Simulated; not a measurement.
CH₃ClSeSi, SMILES `Cl[SiH]1C[Se]1`. Total charge 0; spin multiplicity 1.

Cartesian coordinates in Å:
```
Cl -1.5725 1.8575 -0.6723
Si -0.1482 0.4018 -0.7393
C 0.1245 -0.6248 0.7481
Se 1.7210 0.5964 0.4170
H -0.1293 -0.1863 -2.0897
H -0.3848 -0.3708 1.6719
H 0.3892 -1.6738 0.6642
```

Q: What are the harmonic wavenumbers in cm⁻¹ at PBE0-D4/def2-TZVP (finite differences of forces, unscaled)? (Estimate.)

A: Computed: 144, 201, 413, 465, 556, 609, 741, 791, 830, 903, 983, 1404, 2283, 3137, 3227.

Q: Is this a minimum?

A: Yes, all 15 modes are real.

Q: Give the ideal-gas thermochemistry at 298.15 K and 1 bar (rigid rotor, harmonic oscillator; point group C1, symmetry number 1).

A: Zero-point energy 99.8 kJ/mol; H(298) − E = 116.2 kJ/mol; entropy 323.0 J/(mol·K), of which translation 172.0, rotation 115.8, vibration 35.3; G(298) − E = 19.8 kJ/mol.

Q: Rotational constants (cm⁻¹)?

A: 0.2356, 0.04526, 0.04181.

Wall times of runs on this molecule (7 atoms): PBE0-D4/def2-TZVP relaxation, 43 s; PBE0-D4/def2-TZVP vibrational analysis, 3 min. They ran on 2 threads of Arm Neoverse V1. The hosts were shared, and the program was a development build.
